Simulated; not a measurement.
Consider the formal exchange of groups at a Ga–O bond: `[CH3][GaH][O]CO` + `CCO` → `[CH3][GaH][CH3]` + `OCOCO`.

Program: an electronic-structure code. Geometries: PBE0-D4/def2-TZVP. ΔE: electronic, gas phase. CCSD(T)/CBS adds triple-zeta CCSD(T) − MP2 to the extrapolated MP2 energy (def2 sets, frozen cores). Functionals use def2-TZVPP. B3LYP here is the variant with VWN-RPA as its local correlation; programs differ in this. For Ga outer-core shells are correlated without core-valence functions, which leaves a few kJ/mol of doubt a bond. Scalar relativity is left out up to krypton. One conformer a species, not always the lowest. Close contacts that the SMILES don't draw, and that count in the energies: O···Ga 2.20 Å in `[CH3][GaH][O]CO`.

```csv
level,ΔE (kcal/mol)
ωB97X-V,23.6
B2PLYP,24.0
B3LYP,22.3
MP2/def2-TZVPP,25.8
```

(1) What does CCSD(T)/CBS give? (Estimate.)

Largest T1 diagnostic among the species: 0.013.

Results:

(1) Computed: +24.3 kcal/mol. The listed levels differ from it by -0.7, -0.3, -2.0, 1.5 kcal/mol.

In def2-TZVPP, CCSD(T) changes the Hartree–Fock value by +1.1 kcal/mol (the triples alone add +0.2 kcal/mol) and MP2 changes it by +1.9 kcal/mol. The D4 term adds +0.7 kcal/mol with B3LYP and +0.4 kcal/mol with PBE0; it sums over pairs of atoms, weighted by their polarisabilities, and B3LYP, whose exchange is more repulsive, gets the larger term.

CCSD(T)/CBS has its own doubt, a few kJ/mol and more with outer-core shells, so smaller differences from it don't rank the levels.

Wall times of runs on species here (9 to 12 atoms): PBE0-D4/def2-TZVPP single point (4 runs), 1.9 to 3.9 s each; wB97X-V/def2-TZVPP single point (4 runs), 5.5 to 10 s each; PBE0-D4/def2-TZVP vibrational analysis (3 runs), 63 s to 3.6 min each; CCSD(T)/def2-TZVPP single point (4 runs), 30 s to 5.8 min each. They ran on 2 to 4 threads of Arm Neoverse V1 (where recorded). Some hosts were shared, so the times are rough. The program was a development build.
